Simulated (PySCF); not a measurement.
Geometry (Å), X unknown:
```csv
atom,x,y,z
X1,-0.01,0.00,0.61
C2,-0.07,0.04,2.57
O3,-0.11,0.06,3.70
C4,0.06,-0.04,-1.44
H5,-0.96,-0.08,-1.87
H6,0.61,-0.93,-1.80
H7,0.56,0.85,-1.84
```

Total charge 0, multiplicity 1, PBE0-D3(BJ)/def2-SVP geometry.

GIAO shieldings of the other atoms, PBE0, dyall-v2z on X and pcJ-1 elsewhere, two-component X2C with screened spin–orbit coupling, gas phase (PySCF).

```tsv
atoms	spin-free (ppm)	with spin–orbit (ppm)
O3	-12.8	-16.6
C2	17.4	-16.6
C4	189.9	182.1
H5/H6/H7	31.33	30.37
```

The difference holds spin–orbit coupling.

Q: What is X, and roughly what is its own shielding with spin–orbit coupling?

A: X is gold (Au); σ = 10618 ppm at X1. The compound is `[CH3][Au]<-[C-]#[O+]`, C₂H₃AuO.

Of two timed runs behind this (PBE0/pcJ-1 Au:dyall-v2z NMR shielding; inputs of 7 atoms), the shorter took 36 s of wall time and the longer 2.3 min, on one thread of AMD EPYC 9R45. The hosts were shared with other jobs, which can slow a run.
